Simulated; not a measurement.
Reaction (atomization): `C=CCB(Cl)Cl` → B• + 3 C• + 2 Cl• + 5 H•

Computed with an electronic-structure code on PBE0-D4/def2-TZVP structures; ΔE is electronic, products minus reactants. CCSD(T)/CBS is the MP2 limit (def2-TZVPP, def2-QZVPP) plus CCSD(T) − MP2 in def2-TZVPP, frozen cores. This one scheme is used for every species, atoms too. DFT in def2-TZVPP. B3LYP here is the variant with VWN-RPA as its local correlation; programs differ in this. HSE06 is defined as in plane-wave codes. No spin–orbit coupling; open shells (•) take unrestricted orbitals. Spin–orbit coupling would lower the free atoms: a little for B, C, Cl. Each species was taken in one conformer, which may not be the lowest.

```tsv
level	ΔE (kJ/mol)	difference from CCSD(T)/CBS
revPBE-D4	4464.2	32.1
BLYP-D4	4427.5	-4.6
B97M-V	4485.8	53.7
r2SCANh-D4	4461.8	29.7
HSE06-D4	4508.3	76.2
ωB97M-V	4469.4	37.3
PBE	4545.3	113.2
revPBE	4380.1	-52.0
r2SCAN	4478.5	46.4
B3LYP	4395.1	-37.0
MP2/def2-SVP	4355.7	-76.4
CCSD/def2-SVP	4222.0	-210.1
CCSD(T)/def2-SVP	4274.2	-157.9
MP2/def2-TZVPP	4442.1	10.0
HF/CBS(def2)	3371.6	-1060.5
CCSD/CBS(def2)	4358.5	-73.6
CCSD(T)/CBS	4432.1	0
```

(1) What do rigid-rotor, harmonic-oscillator terms from PBE0-D4/def2-TZVP frequencies (298.15 K, 1 bar) make of the CCSD(T)/CBS value? (Estimate.)

Largest T1 diagnostic among the species: 0.014.

Results:

(1) The calculation gave: ΔZPE = -203.1 kJ/mol, ΔH = +4275.8 kJ/mol, ΔS = 1170 J/(mol·K), ΔG = +3927.0 kJ/mol. Open shells count their whole term as degenerate. Modes under 50 cm⁻¹ make the entropy rough.

From PBE to PBE0 (25 % exact exchange), in def2-TZVPP and without D4, ΔE moves by −64.3 kJ/mol: exact exchange takes away binding that semilocal exchange gives to molecules. In def2-TZVPP, CCSD(T) changes the Hartree–Fock value by +962.8 kJ/mol (the triples alone add +73.6 kJ/mol) and MP2 changes it by +1073.0 kJ/mol; breaking electron pairs costs correlation energy, which Hartree–Fock lacks. At CCSD(T), def2-SVP lies −157.9 kJ/mol from the extrapolated value and def2-TZVPP −100.2 kJ/mol: correlation converges slowly with the basis, and small sets miss more of it in the bonded molecule than in its fragments.

For atomizations the MP2-based limit and the directly extrapolated one differ by several kJ/mol either way, and by 10 to 25 for some Ge, Se and Sn compounds, so smaller differences from it don't rank the levels.

Wall-clock times of runs on species here (11 atoms): BLYP-D4/def2-TZVPP single point, 2.4 s; PBE-D4/def2-TZVPP single point, 2.9 s; r2SCANh-D4/def2-TZVPP single point, 6.5 s; wB97M-V/def2-TZVPP single point, 12 s; PBE0-D4/def2-TZVP relaxation, 47 s; CCSD(T)/def2-TZVPP single point, 3.9 min. They ran on 4 threads of Arm Neoverse V2. The hosts were shared, so the times are rough. The program was a development build.
